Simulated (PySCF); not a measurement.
Inner-shell spinors of the heavy atoms in W(CO)6 ([O+]#[C-]->[W](<-[C-]#[O+])(<-[C-]#[O+])(<-[C-]#[O+])(<-[C-]#[O+])<-[C-]#[O+], C6O6W)

Cartesian coordinates in Å; atom numbers follow the order of the lines, from 1:
```xyz
13

W     0.0005   -0.0005   -0.0003
C    -0.0103   -0.0031    2.0100
O    -0.0181   -0.0046    3.1469
C     0.0098    0.0036   -2.0106
O     0.0159    0.0079   -3.1473
C     2.0110    0.0084    0.0059
O     3.1478    0.0135    0.0075
C    -2.0099   -0.0092   -0.0078
O    -3.1466   -0.0149   -0.0120
C    -0.0096    2.0099    0.0030
O    -0.0173    3.1466    0.0055
C     0.0108   -2.0105   -0.0014
O     0.0162   -3.1473    0.0004
```

Calculated values (PySCF 2.14 with density-fitted X2C routines): core levels, B3LYP/pcJ-1 (dyall-v2z on W), gas phase, Gaussian nuclear model, structure from GFN2-xTB. The geometry comes from tight binding, so the shape of the complex may be an artefact.

Spinor energies are not binding energies: they lack relaxation and carry the functional's self-interaction error, while the splittings of deep shells compare well with spectra.

Question: List the spinor energies −ε of W1 between 25 eV and 9 keV with their spin–orbit splittings (two-component X2C with spin–orbit coupling (screened-nuclear two-electron part)).

Answer: 
| shell | −ε (eV) | splitting (eV) |
| --- | --- | --- |
| 3s | 2775.6 |  |
| 3p1/2 | 2540.5 | 293.14 |
| 3p3/2 | 2247.4 |  |
| 3d3/2 | 1852.4 | 63.49 |
| 3d5/2 | 1788.9 |  |
| 4s | 578.3 |  |
| 4p1/2 | 480.5 | 68.26 |
| 4p3/2 | 412.3 |  |
| 4d3/2 | 251.60 | 12.71 |
| 4d5/2 | 238.89 |  |
| 4f5/2 | 36.68 | 2.26 |
| 4f7/2 | 34.42 |  |
| 5s | 81.36 |  |
| 5p1/2 | 52.00 | 9.73 |
| 5p3/2 | 42.27 |  |

Run time: the B3LYP/pcJ-1 W:dyall-v2z NMR shielding run behind this (13 atoms in its input) took 17 min of wall time on 2 threads of Intel Xeon 6975P-C, with a peak memory of 4.5 GiB. The host was shared, so the time is rough.
